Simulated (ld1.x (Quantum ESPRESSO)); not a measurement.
**Plane-wave convergence, TM potential for At**

At (Z = 85), norm-conserving Troullier–Martins (Kleinman–Bylander form), made with ld1.x (Quantum ESPRESSO) 7.5 (PBEsol, non-relativistic). Core [Xe] 4f14 5d10, reference 6s1 6p6. Waves: 6p (bound): rc 1.75 bohr; 6s (bound): rc 1.50 bohr. Local part: the s channel. Core correction: none.

The pseudo-atom Hamiltonian at the reference potential is diagonalised in spherical Bessel functions j_l(qr) that vanish at 20 bohr, with q² up to the cutoff. All-electron valence levels (Ry): 6p -0.5332, 6s -1.1484.

Q: How do the lowest levels (Ry) of each channel move with the cutoff, and are there ghosts?

A:

| cutoff (Ry) | p #1 | p #2 | s #1 | d #1 | f #1 | f #2 | Σ f·Δε (mRy) |
| --- | --- | --- | --- | --- | --- | --- | --- |
| 8 | -0.5049 | 0.0293 | -0.9821 | 0.0263 | 0.1145 | 0.2377 | 336.2 |
| 15 | -5.4978 | -0.3612 | -0.9991 | 0.0157 | 0.1145 | 0.2377 | 1181.7 |
| 30 | -13.0488 | -0.5199 | -1.1220 | 0.0063 | 0.1145 | 0.2377 | 106.5 |
| 45 | -13.8849 | -0.5323 | -1.1417 | 0.0043 | 0.1145 | 0.2377 | 12.3 |
| 60 | -14.1718 | -0.5325 | -1.1423 | 0.0031 | 0.1145 | 0.2377 | 10.3 |
| 90 | -14.6482 | -0.5329 | -1.1455 | 0.0027 | 0.1145 | 0.2377 | 4.9 |
| 140 | -15.0120 | -0.5332 | -1.1475 | 0.0025 | 0.1145 | 0.2377 | 1.2 |
| 200 | -15.1222 | -0.5332 | -1.1482 | 0.0024 | 0.1145 | 0.2377 | 0.2 |
| 400 | -15.1565 | -0.5332 | -1.1484 | 0.0024 | 0.1145 | 0.2377 | 0.0 |

Result: ghost state, extra bound levels that the all-electron valence spectrum of the same l lacks: p at -206.2 eV (a true bound ghost makes a file unfit for plane-wave use); 10 mRy is reached at 70 Ry and 1 mRy at 160 Ry.

Cost: the run behind this took 11 s (wall time) on one thread (processor not recorded).
